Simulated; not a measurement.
Program: an electronic-structure code. Geometries: PBE0-D4/def2-TZVP. ΔE: electronic, gas phase. CCSD(T)/CBS is the MP2 limit (def2-TZVPP, def2-QZVPP) plus CCSD(T) − MP2 in def2-TZVPP, frozen cores. Functionals use def2-TZVPP. B3LYP here is the variant with VWN-RPA as its local correlation; programs differ in this. For Ge outer-core shells are correlated without core-valence functions, which leaves a few kJ/mol of doubt a bond. Scalar relativity is left out up to krypton.

Consider the isomerisation: `C/C=[CH]/[GeH3]` → `C[CH](C)[GeH]`.

| level | ΔE (kJ/mol) |
| --- | --- |
| B3LYP | 38.8 |
| HF/def2-SVP | 50.8 |
| MP2/def2-SVP | 45.6 |
| HF/CBS(def2) | 54.2 |

What does CCSD(T)/CBS give? (Best estimate.)

Computed: +36.9 kJ/mol. The listed levels differ from it by 1.9, 13.9, 8.7, 17.3 kJ/mol.

Largest T1 diagnostic among the species: 0.011.

From r2SCAN to r2SCAN0 (25 % exact exchange), in def2-TZVPP and without D4, ΔE moves by −3.7 kJ/mol. In def2-TZVPP, CCSD(T) changes the Hartree–Fock value by −7.1 kJ/mol (the triples alone add +2.3 kJ/mol) and MP2 changes it by −6.1 kJ/mol.

CCSD(T)/CBS has its own doubt, a few kJ/mol and more with outer-core shells, so smaller differences from it don't rank the levels.

Wall times of runs on species here (12 atoms): PBE0-D4/def2-TZVPP single point (2 runs), 2.8 to 4.1 s each; CCSD(T)/def2-TZVPP single point (2 runs), 2.5 to 3.6 min each. They ran on 4 threads of Arm Neoverse V1 or Arm Neoverse V2. The hosts were shared with other jobs. The program was a development build.
